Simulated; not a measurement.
`FC([SiH3])I`. The species carries charge 0 and has multiplicity 1. I takes the def2 core potential.

Z-matrix (Å, degrees):
```
C
Si 1 1.900
I 1 2.160 2 108.5
F 1 1.367 2 111.7 3 -120.9
H 1 1.091 2 114.5 3 115.4
H 2 1.487 1 108.5 3 178.4
H 2 1.480 1 108.7 3 58.3
H 2 1.482 1 107.6 3 -62.4
```

Task: List the harmonic frequencies (cm⁻¹, unscaled) at PBE0-D4/def2-TZVP. (An estimate is asked.)

Result: the program gave: 137, 158, 253, 283, 465, 610, 673, 769, 906, 929, 940, 1051, 1124, 1320, 2227, 2254, 2267, 3109.

Task: Is this a minimum?

Result: Yes, all 18 modes are real.

Task: Give the ideal-gas thermochemistry at 298.15 K and 1 bar (rigid rotor, harmonic oscillator; point group C1, symmetry number 1).

Result: Zero-point energy 116.5 kJ/mol; H(298) − E = 134.4 kJ/mol; entropy 336.8 J/(mol·K), of which translation 174.3, rotation 116.7, vibration 45.8; G(298) − E = 34.0 kJ/mol.

Task: Rotational constants (cm⁻¹)?

Result: 0.1776, 0.05014, 0.04072.

Wall-clock times of runs on this molecule (8 atoms): PBE0-D4/def2-TZVP relaxation, 18 s; PBE0-D4/def2-TZVP vibrational analysis, 93 s. They ran on 4 threads of Intel Xeon Platinum 8175M. The hosts were shared, so the times are rough. The program was a development build.
